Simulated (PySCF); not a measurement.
Can point charges reproduce the dipole moment of `[CH3][Ge]([CH3])([CH3])[I]` (GeIMe3)?

Coordinates (PBE0-D3(BJ)/def2-SVP, Å) and charges (e) from the PBE0/pcSseg-1 (pcSseg-2 on Ge, def2-TZVP on I) density (PySCF):

```tsv
atom	x	y	z	Mulliken	ESP-fitted
Ge1	0.004	-0.003	0.368	+0.0692	+0.5994
I2	0.047	0.002	2.920	-0.2643	-0.2385
C3	1.861	-0.014	-0.219	-0.3734	-0.5713
H4	2.395	0.857	0.187	+0.1509	+0.1432
H5	1.901	0.024	-1.319	+0.1376	+0.1717
H6	2.364	-0.928	0.124	+0.1501	+0.1426
C7	-0.927	1.618	-0.176	-0.3737	-0.6280
H8	-1.959	1.611	0.201	+0.1500	+0.1592
H9	-0.950	1.682	-1.275	+0.1376	+0.1858
H10	-0.412	2.505	0.220	+0.1507	+0.1575
C11	-0.947	-1.615	-0.167	-0.3733	-0.6122
H12	-1.978	-1.594	0.214	+0.1501	+0.1553
H13	-0.443	-2.505	0.232	+0.1505	+0.1538
H14	-0.975	-1.683	-1.266	+0.1379	+0.1814
```

**Question.** What dipole does each set of charges give (1 e·Å = 4.803 D), and what does the density give?

**Answer.** The full density gives (-0.05, -0.01, -2.95) D, 2.95 D in size; dipole vectors point from the negative to the positive end.

```
    scheme     μx     μy     μz  size (D)  share of the full size (%)  angle to the full dipole (°)
  Mulliken  -0.07  -0.01  -4.28      4.28                         145                             0
ESP-fitted  -0.04  -0.01  -3.12      3.13                         106                             0
```

**Question.** Which set comes closest?

**Answer.** Length of the difference vector: ESP-fitted 0.17 D, Mulliken 1.33 D. Closest: ESP-fitted. The schemes that divide the density aren't constrained to reproduce the dipole.

**Question.** With the origin at the mean of the coordinates, (-0.001, -0.003, 0.003) Å, which are the largest single terms, by size, of the ESP-fitted dipole along the direction of the full one?

**Answer.** I2 +3.34, H9 +1.15, H14 +1.12, H5 +1.06, Ge1 -1.05 D; all 14 atoms together +3.13 D. The single terms depend on the origin, their sum doesn't.

**Question.** Give the size of the full dipole in other units.

**Answer.** 2.95 D = 1.161 au = 0.615 e·Å = 9.85 × 10⁻³⁰ C·m.

Geometry: PBE0-D3(BJ)/def2-SVP; no solvent, vibrations or thermal averaging. Atoms past krypton carry effective core potentials; spin–orbit coupling is left out. The calculation is non-relativistic apart from the core potentials, for germanium too.

These values come from a run that also computed NMR shieldings. Hardware: one thread of an Intel Xeon at 2.50 GHz (shared host). Cost: 2.0 min wall, 1.8 min CPU (grids of density and orbitals included), 1.1 GiB resident at most.
